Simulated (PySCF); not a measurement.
Br3Ga (SMILES [Br][Ga]([Br])[Br]), singlet, geometry from GFN2-xTB (such geometries of metal compounds can be far from the true shape).

Here is a job for PySCF.
```python
from pyscf import gto, scf, dft

mol = gto.M(
    atom='''
Ga    0.00000000   -0.00000000    0.00000000
Br    2.17032508   -0.33225835   -0.66424648
Br   -0.77422939   -0.98270758    1.92270243
Br   -1.39609569    1.31496593   -1.25845594
''',
    basis='cc-pvtz',
    verbose=4,
)

mf = dft.RKS(mol)
mf.xc = 'camb3lyp'
mf = mf.density_fit(auxbasis='def2-universal-jkfit')
mf.kernel()
```

### Question
What does this run give for the nuclear repulsion energy, dipole moment, total energy, Mulliken (on the basis functions themselves) charges in atom order?

### Answer

```json
{
 "nuclear_repulsion_energy": "1240.3648 Eh",
 "dipole_moment": "0.00 D",
 "total_energy": "-9648.164262 Ha",
 "Mulliken (on the basis functions themselves) charges in atom order": "Ga1 0.30, Br2 -0.10, Br3 -0.10, Br4 -0.10"
}
```
